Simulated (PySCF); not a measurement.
AuCl, triplet, geometry from GFN2-xTB (such geometries of metal compounds can be far from the true shape) (an excited state: the ground state of AuCl is a closed-shell singlet) (core potentials on Au); PBE0/def2-SVP, IEF-PCM(acetonitrile) run with PySCF.

Input for PySCF:
```python
from pyscf import gto, scf, dft, solvent

mol = gto.M(
    atom='''
Au   -0.000000   -0.000000   -0.493124
Cl    0.000000    0.000000    2.291576
''',
    basis='def2-svp',
    ecp={'Au': 'def2-svp'},
    charge=0,
    spin=2,
    verbose=4,
)

mf = dft.UKS(mol)
mf.xc = 'pbe0'
mf = mf.PCM()
mf.with_solvent.method = 'IEF-PCM'
mf.with_solvent.eps = 35.688
mf.kernel()
```

What the program printed (banner, timings and long lists left out):

```
PySCF version 2.14.0

[INPUT] verbose = 4
[INPUT] num. atoms = 2
[INPUT] num. electrons = 36
[INPUT] charge = 0
[INPUT] spin (= nelec alpha-beta = 2S) = 2
[INPUT] symmetry False subgroup None
[INPUT] Mole.unit = angstrom
[INPUT] Symbol           X                Y                Z      unit          X                Y                Z       unit  Magmom
[INPUT]  1 Au     0.000000000000   0.000000000000  -0.493124000000 AA    0.000000000000   0.000000000000  -0.931869305450 Bohr   0.0
[INPUT]  2 Cl     0.000000000000   0.000000000000   2.291576000000 AA    0.000000000000   0.000000000000   4.330451033626 Bohr   0.0

nuclear repulsion = 61.3797677046576
number of shells = 20
number of NR pGTOs = 93
number of NR cGTOs = 50
basis = def2-svp
ecp = {'Au': 'def2-svp'}

******** <class 'pyscf.solvent._attach_solvent.PCMUKS'> ********
method = PCMUKS
initial guess = minao
damping factor = 0
level_shift factor = 0
DIIS = <class 'pyscf.scf.diis.CDIIS'>
diis_start_cycle = 1
diis_space = 8
diis_damp = 0
SCF conv_tol = 1e-09
SCF conv_tol_grad = None
SCF max_cycles = 50
direct_scf = True
direct_scf_tol = 1e-13
number electrons alpha = 19  beta = 17
XC library pyscf.dft.libxc version 7.1.2
    S. Lehtola, C. Steigemann, M. J. T. Oliveira, and M. A. L. Marques,  SoftwareX 7, 1–5 (2018)
XC functionals = pbe0
    C. Adamo and V. Barone,  J. Chem. Phys. 110, 6158 (1999)
    M. Ernzerhof and G. E. Scuseria,  J. Chem. Phys. 110, 5029 (1999)
radial grids:
    Treutler-Ahlrichs [JCP 102, 346 (1995); DOI:10.1063/1.469408] (M4) radial grids

becke partition: Becke, JCP 88, 2547 (1988); DOI:10.1063/1.454033
pruning grids: <function nwchem_prune>
grids dens level: 3
symmetrized grids: False
atomic radii adjust function: <function treutler_atomic_radii_adjust>
small_rho_cutoff = 0
******** <class 'pyscf.solvent.pcm.PCM'> (In testing) ********

WARN: PCM is an experimental feature. It is still in testing.
Features and APIs may be changed in the future.

lebedev_order = 29 (302 grids per sphere)
eps = 35.688
frozen = False
Set gradient conv threshold to 3.16228e-05
tot grids = 43192
PCM E_diel = -0.265654434184876
Solvent Energy = -0.265654434184876
init E= -584.001235738052

PCM E_diel = -0.0319052807357928
Solvent Energy = -0.0319052807357928
cycle= 1 E= -594.771522712298  delta_E= -10.8  |g|= 1.12  |ddm|= 6.83
PCM E_diel = -0.522803099853781
Solvent Energy = -0.522803099853781
cycle= 2 E= -584.664640149383  delta_E= 10.1  |g|= 3.34  |ddm|= 5.53

PCM E_diel = -0.00403066523104479
Solvent Energy = -0.00403066523104479
cycle= 3 E= -595.479838135678  delta_E= -10.8  |g|= 0.312  |ddm|= 4.63

PCM E_diel = -0.00105921574300716
Solvent Energy = -0.00105921574300716
cycle= 4 E= -595.542101711691  delta_E= -0.0623  |g|= 0.107  |ddm|= 0.823

PCM E_diel = -0.00186350373472711
Solvent Energy = -0.00186350373472711
cycle= 5 E= -595.545767275769  delta_E= -0.00367  |g|= 0.0702  |ddm|= 0.149

PCM E_diel = -0.00167897934104157
Solvent Energy = -0.00167897934104157
cycle= 6 E= -595.547024944333  delta_E= -0.00126  |g|= 0.0507  |ddm|= 0.0296

PCM E_diel = -0.00179025093440544
Solvent Energy = -0.00179025093440544
cycle= 7 E= -595.548476909202  delta_E= -0.00145  |g|= 0.00773  |ddm|= 0.0976

PCM E_diel = -0.00185772017483382
Solvent Energy = -0.00185772017483382
cycle= 8 E= -595.548513654284  delta_E= -3.67e-05  |g|= 0.00383  |ddm|= 0.016

PCM E_diel = -0.00192493023171856
Solvent Energy = -0.00192493023171856
cycle= 9 E= -595.548525268116  delta_E= -1.16e-05  |g|= 0.00179  |ddm|= 0.0121

PCM E_diel = -0.00194767862076363
Solvent Energy = -0.00194767862076363
cycle= 10 E= -595.548527625569  delta_E= -2.36e-06  |g|= 0.000596  |ddm|= 0.0054

PCM E_diel = -0.001954584747634
Solvent Energy = -0.001954584747634
cycle= 11 E= -595.548527887977  delta_E= -2.62e-07  |g|= 3.74e-05  |ddm|= 0.00202

PCM E_diel = -0.00195506250216117
Solvent Energy = -0.00195506250216117
cycle= 12 E= -595.548527890366  delta_E= -2.39e-09  |g|= 1.13e-05  |ddm|= 0.000184

PCM E_diel = -0.00195509001534967
Solvent Energy = -0.00195509001534967
cycle= 13 E= -595.548527890642  delta_E= -2.76e-10  |g|= 4.94e-06  |ddm|= 6.61e-05

PCM E_diel = -0.00195489460849221
Solvent Energy = -0.00195489460849221
Extra cycle  E= -595.548527890631  delta_E= 1.09e-11  |g|= 8.06e-06  |ddm|= 2.18e-05
converged SCF energy = -595.548527890631  <S^2> = 2.0037163  2S+1 = 3.0024765
```
